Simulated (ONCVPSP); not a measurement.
## I (Z = 53): ONCV pseudisation with PBE, fully relativistic reference atom.

| Property | Result |
| --- | --- |
| Element | I |
| Generator | ONCVPSP 4.0.1 |
| Type | optimised norm-conserving Vanderbilt (ONCV) |
| Functional | PBE |
| Relativity | fully relativistic |
| Frozen core | [Kr] 4d10 |
| Valence charge | 7 |
| Reference configuration | 5s2 5p3 (charge +2) |
| Partial waves | 5s: rc 1.55 bohr, ncon 4, nbas 8, qcut 5.5 1/bohr, 2 projectors, debl 3.1 Ha; 5p: rc 1.55 bohr, ncon 4, nbas 9, qcut 4.8 1/bohr, local; d scattering state at 0.07 Ha: rc 1.85 bohr, ncon 4, nbas 7, qcut 4.8 1/bohr, 1 projector |
| Local potential | the p channel |
| Core correction | none |

Open shells are filled in proportion to 2j + 1.

All-electron outer shells of the reference configuration (PBE, scalar-relativistic, ld1.x):

```
shell  level (eV)  outermost node (bohr)  outermost maximum (bohr)
   4p     -147.95                   0.37                      0.72
   4d      -70.59                   0.35                      0.78
   5s      -36.00                   0.88                      1.68
   5p      -24.48                   0.96                      1.92
```

**Question.** Is a potential produced?

**Answer.** No. ONCVPSP 4.0.1 stopped with "ERROR pspot: first pseudo wave function has node, program will stop": the optimised pseudo-wave of the first projector has a node, so the radial equation cannot be inverted for a potential. It happened in the s channel.

Cost: the ONCVPSP run behind this lasted 0.27 s of wall time on one thread (processor not recorded).
